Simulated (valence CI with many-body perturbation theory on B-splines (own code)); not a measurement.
## Run record, Cn79+

Calculated by valence CI with perturbative core correlation (CI+MBPT): five valence electrons over a frozen Dirac-Fock core [Ar] 3d10, radial functions for each j: 11 s, 11 p, 10 d, 8 f, 5 g, 2 h, with the one-electron correlation potential Σ1 (screened to all orders), the two-electron term Σ2, the three-electron term Σ3, Breit, model QED; selected single and double excitations, second order for the rest, scaled by the run's own slope (own B-spline code, finite nucleus).

Command, and the settings that its task file holds:

```sh
python run_cv.py task.json out
```

```
atom Cn  Z=112  mass_number=285  rms_radius_fm=6.0716
core [Ar] 3d10
valence 4s2 4p3
avg = 1
basis = M
breit = 1
cap = 32000
capref = 2000
cscale = 1
de = 0.0
dress = 0
eps = 2e-08
extrap = 1
h = 0.27
hh = 1
l2 = 3
lcore = 6
maxit = 60
n2 = 5
natural = 1
nlev = 150
nno = [5, 5, 5, 4, 2, 1]
nroot = 36
nsp = [6, 6, 5, 4, 3, 1]
pt2 = 1
qed = 1
rpa = 1
s1 = 1
s2 = 1
s3 = 1
screen = 1
tol = 2e-05
whole = 1
```

(1) Roughly how long does this run take on one core of Arm Neoverse V2, and how much memory?

Log. The first blocks belong to the next ion, which gives the ionisation energy. Fields: 2J, parity (1 odd), roots, reference size, generating configurations, candidates as configurations/state functions, variational space P, stored matrix elements, Davidson steps; e2 is the range of second-order energies in hartree. The first line gives the box (bohr), its intervals, the orbitals and the steps of their self-consistent field. Window is the range of levels sought, series limit the energy at which the first omitted orbital would enter, core excitation an estimate of the first excitation out of the core, left out the lowest levels not solved, and shifts from estimates the range by which levels moved from their first estimate, all in cm⁻¹.

```
rmax 2.9 intervals 56 orbitals 83 references ['4s2 4p3', '4s2 4p2 4d', '4s 4p4', '4s2 4p2 4f', '4s2 4p 4d2'] scf 3 t 1.2
2J=0 par=0 roots 2 ref 22 generators 5 cand 12758/20285 P 2311/3200 nnz 1.4e+06 it 5
2J=0 par=0 roots 2 ref 22 generators 7 cand 14565/24879 P 3528/5108 nnz 3.1e+06 it 5
   second order: generators 10 cand 19197/36853 e2 -0.00004 -0.00001
reference levels 1234, estimated 653, window 18303335 1/cm; series limit 38761751, core excitation 32510661
2J=3 par=1 roots 20 ref 145 generators 22 cand 73009/860598 P 1725/6753 nnz 4.7e+06 it 8
2J=3 par=1 roots 20 ref 145 generators 41 cand 96590/1425194 P 6728/31995 nnz 5.4e+07 it 10
   second order: generators 73 cand 124642/1943450 e2 -0.00877 -0.00249
2J=3 par=0 roots 25 ref 94 generators 23 cand 74496/927260 P 1684/7187 nnz 5.3e+06 it 9
2J=3 par=0 roots 25 ref 94 generators 46 cand 105814/1595173 P 6665/31998 nnz 5.2e+07 it 9
   second order: generators 75 cand 134832/2176455 e2 -0.00981 -0.00391
2J=5 par=0 roots 26 ref 105 generators 22 cand 74152/1146948 P 1471/7186 nnz 5.6e+06 it 7
2J=5 par=0 roots 26 ref 105 generators 46 cand 108812/2181644 P 5942/32000 nnz 5.5e+07 it 9
   second order: generators 77 cand 133506/2791766 e2 -0.01043 -0.00498
2J=5 par=1 roots 20 ref 163 generators 18 cand 70997/1081714 P 1531/7177 nnz 5.6e+06 it 8
2J=5 par=1 roots 20 ref 163 generators 36 cand 98020/1837932 P 5758/31996 nnz 5.9e+07 it 11
   second order: generators 59 cand 110212/2217844 e2 -0.01011 -0.00458
2J=7 par=1 roots 16 ref 152 generators 17 cand 70517/1216300 P 1320/6394 nnz 4.6e+06 it 5
2J=7 par=1 roots 16 ref 152 generators 31 cand 96067/2068823 P 5582/31961 nnz 5.9e+07 it 7
   second order: generators 52 cand 102256/2271896 e2 -0.01008 -0.00406
2J=1 par=1 roots 12 ref 86 generators 16 cand 63128/383057 P 2338/6398 nnz 3.5e+06 it 5
2J=1 par=1 roots 12 ref 86 generators 32 cand 91801/699944 P 8997/32000 nnz 4.8e+07 it 8
   second order: generators 59 cand 130924/1033059 e2 -0.00402 -0.00147
2J=1 par=0 roots 17 ref 57 generators 22 cand 68964/440141 P 2342/6400 nnz 3.3e+06 it 5
2J=1 par=0 roots 17 ref 57 generators 45 cand 99132/843691 P 9372/31998 nnz 4.2e+07 it 8
   second order: generators 79 cand 150319/1291611 e2 -0.00640 -0.00234
2J=7 par=0 roots 21 ref 88 generators 18 cand 73560/1142589 P 1275/6787 nnz 5.2e+06 it 7
2J=7 par=0 roots 21 ref 88 generators 43 cand 105074/2196771 P 5627/31996 nnz 5.6e+07 it 10
   second order: generators 66 cand 116849/2613199 e2 -0.01086 -0.00745
2J=9 par=0 roots 15 ref 62 generators 14 cand 66618/1000399 P 1456/6391 nnz 4.4e+06 it 8
...
2J=11 par=0 roots 6 ref 30 generators 19 cand 78540/1487527 P 5317/31996 nnz 6.8e+07 it 6
   second order: generators 39 cand 109702/2282747 e2 -0.00512 -0.00336
2J=13 par=0 roots 2 ref 10 generators 4 cand 26450/348255 P 1745/6389 nnz 3.8e+06 it 5
2J=13 par=0 roots 2 ref 10 generators 10 cand 55858/909984 P 5265/31961 nnz 8.2e+07 it 5
   second order: generators 27 cand 96086/1831384 e2 -0.00173 -0.00145
2J=13 par=1 roots 1 ref 36 generators 3 cand 22228/348646 P 1357/6383 nnz 5.1e+06 it 5
2J=13 par=1 roots 1 ref 36 generators 5 cand 34676/571677 P 3910/31988 nnz 1.4e+08 it 5
   second order: generators 11 cand 62000/1168181 e2 -0.00040 -0.00040
left out: unestimated 19572549, estimated 19500224, shifts from estimates -1907 to 534
operators 2.5
```

The Davidson iterations converged.

The last digits are not significant, and no measured levels were compared; by estimate large intervals hold to a few tenths of a per cent, small ones and those within an open d or f shell to about a per cent. Among the levels kept, up to 2300 cm⁻¹ of a level comes from second order outside the variational space, and about a tenth of that is noise between levels of different J, which matters for small intervals. The start configuration was taken from a lighter ion of the sequence.

```
Valence energy                            : -1406.304 hartree
Ionisation energy                         : 6594.1 eV
Reference configurations for the orbitals : 4s2 4p3, 4s2 4p2 4d, 4s 4p4, 4s2 4p2 4f, 4s2 4p 4d2
Radial orbitals                           : 83
Box radius                                : 2.9 bohr
Largest variational space                 : 32000
Lowest levels                             : (4s^2 4p1/2^2 4p3/2) J=3/2 0.000, (4s^2 4p1/2^2 4d3/2) J=3/2 21.966, (4s^2 4p1/2^2 4d5/2) J=5/2 35.491, (4s^2 4p1/2^2 4f5/2) J=5/2 58.835, (4s^2 4p1/2^2 4f7/2) J=7/2 63.202, (4s^2 4p1/2 4p3/2^2) J=3/2 68.971, (4s^2 4p1/2 4p3/2^2) J=5/2 69.620, (4s^2 4p1/2 4p3/2^2) J=1/2 70.533, (4s 4p1/2^2 4p3/2^2) J=5/2 84.641, (4s 4p1/2^2 4p3/2^2) J=1/2 86.653, (4s 4p1/2^2 4p3/2^2) J=3/2 86.758, (4s^2 4p1/2 4p3/2 4d3/2) J=5/2 [a] 90.738, (4s^2 4p1/2 4p3/2 4d3/2) J=3/2 [a] 90.886, (4s^2 4p1/2 4p3/2 4d3/2) J=1/2 [a] 90.893 Ry
```

Levels are named by their leading jj configuration (3d3/2^4 stands for four electrons in 3d with j = 3/2), which in mixed levels can hold well under half, so a name can repeat and another be missing. Letters in brackets count levels of one name in rising energy.

## Answers

(1) 4.4 min on 1 thread of Arm Neoverse V2, with other jobs on the host, peak memory 1.3 GiB.
